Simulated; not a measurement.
Stepwise reaction of `C[S][Zn][S]C` with hydrogen sulfide, as a gas-phase model of exchange steps in deposition or etching. ΔE in kJ/mol; ΔG adds harmonic PBE0-D4 terms to CCSD(T)/CBS, at 1 bar.

Calculated with an electronic-structure code (gas phase, PBE0-D4/def2-TZVP geometries, no zero-point term in ΔE). CBS: MP2 limit from def2 TZ/QZ plus the TZ coupled-cluster correction, frozen cores. This one scheme is used for every species. DFT in def2-TZVPP. B3LYP here is the variant with VWN-RPA as its local correlation; programs differ in this. Scalar relativity is left out up to krypton. One conformer a species, not always the lowest.

```json
{"step": "1", "reaction": "`C[S][Zn][S]C` + H₂S → `C[S][Zn][SH]` + CH₃SH", "PBE-D4": "-11.0", "B3LYP-D4": "-11.4", "ωB97M-V": "-13.7", "CCSD(T)/CBS": "-12.4", "ΔG(400 K)": "-15.9"}
```

Question: Give the row of step 2, `C[S][Zn][SH]` + H₂S → `[SH][Zn][SH]` + CH₃SH. (An estimate is asked.)

Answer: the program gave:
```json
{"step": "2", "reaction": "`C[S][Zn][SH]` + H₂S → `[SH][Zn][SH]` + CH₃SH", "PBE-D4": "-10.6", "B3LYP-D4": "-11.1", "ωB97M-V": "-13.4", "CCSD(T)/CBS": "-12.1", "ΔG(400 K)": "-11.2"}
```

Question: By hand: ΔE of the 2 steps together at CCSD(T)/CBS.

Answer: (-12.4) + (-12.1) = -24.5 kJ/mol, or -12.2 kJ/mol a step.

In ΔE the steps differ by no more than 0.3 kJ/mol. All are downhill at CCSD(T)/CBS. ΔG lies between -15.9 and -11.2 kJ/mol a step. PBE-D4 differs from CCSD(T)/CBS by 1.4 to 1.5 kJ/mol a step. Isolated molecules leave out the surface, adducts and barriers. Largest T1 diagnostic: 0.014.

Wall times of runs on species here (3 to 11 atoms): CCSD(T)/def2-TZVPP single point (2 runs), 0.3 to 1.4 s each on 2 to 4 threads; PBE0-D4/def2-TZVP vibrational analysis (5 runs), 2.9 s to 2.1 min each on 2 to 4 threads, plus one NVIDIA H100 GPU for one of the runs. They ran on AMD EPYC 7R13 or Intel Xeon 6975P-C (where recorded). Some hosts and some GPUs were shared with other jobs. The program was a development build.
